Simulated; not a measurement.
Values are calculated unless marked as measured or tabulated.
Bh3+, configuration [Rn] 5f14 6d4.

Level of theory: Dirac Kohn-Sham, OLYP, spin-unpolarised, spherical densities, finite nucleus; open shells fill j = l - 1/2 first; Fermi nuclear charge, rms radius 5.97 fm (estimated from 0.836 A^(1/3) + 0.57 fm) (a radial shooting solver on a logarithmic mesh with Libxc functionals).

Energy parts (eV):
part                       energy
total                 -1137521.10
kinetic                1547524.29
electron-nucleus      -3076828.05
Hartree                 409538.03
exchange-correlation    -17755.37

Orbitals (lengths in bohr, moments of r in powers of bohr):
\begin{tabular}{lrrrr}
orbital & occ. & eigenvalue (eV) & <r^4> & <r> \\ \hline
1s1/2 & 2 & -169258.1 & 8.341e-08 & 0.01070 \\
2s1/2 & 2 & -33670.19 & 0.00001033 & 0.04394 \\
2p1/2 & 2 & -32730.13 & 5.529e-06 & 0.03455 \\
2p3/2 & 4 & -24342.35 & 0.00001445 & 0.04705 \\
3s1/2 & 2 & -8919.793 & 0.0003692 & 0.1157 \\
3p1/2 & 2 & -8468.063 & 0.0003014 & 0.1074 \\
3p3/2 & 4 & -6461.006 & 0.0006028 & 0.1297 \\
3d3/2 & 4 & -5753.244 & 0.0003663 & 0.1108 \\
3d5/2 & 6 & -5390.558 & 0.0004395 & 0.1170 \\
4s1/2 & 2 & -2494.631 & 0.007016 & 0.2486 \\
4p1/2 & 2 & -2277.630 & 0.006834 & 0.2445 \\
4p3/2 & 4 & -1716.156 & 0.01248 & 0.2859 \\
4d3/2 & 4 & -1376.767 & 0.01205 & 0.2779 \\
4d5/2 & 6 & -1281.723 & 0.01400 & 0.2892 \\
4f5/2 & 6 & -834.6692 & 0.01199 & 0.2693 \\
4f7/2 & 8 & -807.2404 & 0.01286 & 0.2746 \\
5s1/2 & 2 & -632.3335 & 0.1064 & 0.4970 \\
5p1/2 & 2 & -538.1611 & 0.1186 & 0.5075 \\
5p3/2 & 4 & -383.4966 & 0.2186 & 0.5916 \\
5d3/2 & 4 & -246.0996 & 0.3077 & 0.6339 \\
5d5/2 & 6 & -223.6738 & 0.3638 & 0.6607 \\
5f5/2 & 6 & -66.1238 & 1.117 & 0.8187 \\
5f7/2 & 8 & -62.0089 & 1.255 & 0.8405 \\
6s1/2 & 2 & -124.7896 & 2.176 & 1.054 \\
6p1/2 & 2 & -93.6247 & 3.109 & 1.143 \\
6p3/2 & 4 & -65.5886 & 6.765 & 1.385 \\
6d3/2 & 4 & -31.4044 & 24.83 & 1.850 \\
6d5/2 & 0 & -29.2533 & 31.25 & 1.959 \\
\end{tabular}

The highest occupied level is 6d3/2 at -31.404 eV. The density falls to 0.001 e/bohr^3 at r = 3.61 bohr. For comparison, the ionisation energy in NIST's Atomic Spectra Database is 37.3 eV (semi-empirical). In exact Kohn-Sham theory the highest level is minus the ionisation energy, but local and semilocal functionals leave it too shallow, through self-interaction and a potential that decays too fast; potentials with the right tail come closer. Summed over all electrons, <r^2> = 51.66 bohr^2, which gives a Langevin (diamagnetic) susceptibility term of -40.9 x 10^-6 cm^3/mol.

Beside tabulated values, note that spin-unpolarised runs miss the spin-polarisation part of the exchange energy of open shells.

Run time: the run behind this needed 0.27 s (wall time) on one thread (processor not recorded).
